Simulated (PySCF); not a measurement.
## How methods differ on the ionisation energy of Th⁷⁵⁺

Th⁷⁵⁺ [Ne] 3s2 3p3 [3p1/2^2 3p3/2^1, M_J = 3/2] → Th⁷⁶⁺ [Ne] 3s2 3p2 [3p1/2^2, M_J = 0], as a difference of total energies. Computed with PySCF 2.14 in an uncontracted even-tempered set (17 s from 29 bohr⁻², ratio 2.4; 15 p from 38 bohr⁻², ratio 2.4; 4 d from 130 bohr⁻², ratio 2.6; 4 f from 190 bohr⁻², ratio 2.6), with the two-component X2C-1e Hamiltonian. Correlated levels: 1s2 frozen; the 50 highest virtual spinors dropped. "Screened" scales the spin-orbit matrix elements by Boettger's factors to mimic the two-electron term; Breit and QED terms are absent.

| method | ionisation energy (eV) |
| --- | --- |
| GHF (spin-free) | 9979.8 |
| GMP2 (spin-free) | 9980.4 |
| GHF (screened spin-orbit) | 9699.8 |
| GMP2 (screened spin-orbit) | 9700.6 |

Breit and QED terms and the two-electron picture change are absent.

The spin-free rows relax to the high-spin LS determinant and lack the spin-orbit shift.

The labels give the starting determinants; with spin-orbit coupling the two ends relaxed to ⟨J²⟩ = 3.75, ⟨L²⟩ = 2.69, ⟨S²⟩ = 1.51 and ⟨J²⟩ = 0.00, ⟨L²⟩ = 1.38, ⟨S²⟩ = 1.38.

For comparison: 9690 ± 100 eV (theoretical estimate listed by NIST; NIST Atomic Spectra Database, ionization energies).
